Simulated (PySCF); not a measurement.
¹⁷O chemical shifts

PySCF calculation with geometry from GFN2-xTB and σ from GIAO-PBE0/pcSseg-1; in vacuum, one computed conformer, non-relativistic Hamiltonian, one averaged value for each set of equivalent atoms.

Shieldings were converted by a linear fit to measured shifts: ¹⁷O: δ = 266.70 − 0.911σ (rms 10.7 ppm, 155 shifts, 12.2 ppm with the 3 outliers that the fit left out vs liquid water, solution or neat liquid). A few per cent of atoms miss by over 2 rms, more outside the fitted compound classes.

Problem. Give the ¹⁷O shifts of `CC(=O)c1ccccc1`, `C=Cc1ccccc1O`, `COC1=C([SiH2]Cl)C1`, `Cc1cccccc1=O`.

Solution. 
```csv
compound,environment,δ (ppm)
CC(=O)c1ccccc1,ketone oxygen,552.1
C=Cc1ccccc1O,phenol-type oxygen,73.2
COC1=C([SiH2]Cl)C1,ether oxygen,70.8
Cc1cccccc1=O,carbonyl oxygen,502.8
```

Problem. Order these by ¹⁷O shift, lowest first.
A. c1ccc2c(c1)CCO2
B. C=CCC(=O)/C(Cl)=C\[SiH2]C
C. O=CCc1ccccc1
D. c1ccc2c(c1)COC2
E. CC(=O)c1ccccc1
F. C#C/C=C(/C#C)OCC

Solution. D (-16.2 ppm, ether oxygen), A (77.2 ppm, ether oxygen), F (116.3 ppm, ether oxygen), B (510.6 ppm, ketone oxygen), E (552.1 ppm, ketone oxygen), C (587.4 ppm, aldehyde oxygen).

Time and hardware: 10 timed runs behind this (PBE0/pcSseg-1 NMR shielding; inputs of 14 to 21 atoms) took 23 s to 1.9 min of wall time each (median 29 s), on one thread of various Arm Neoverse processors (where recorded). Some hosts were shared with other jobs, which can slow a run.
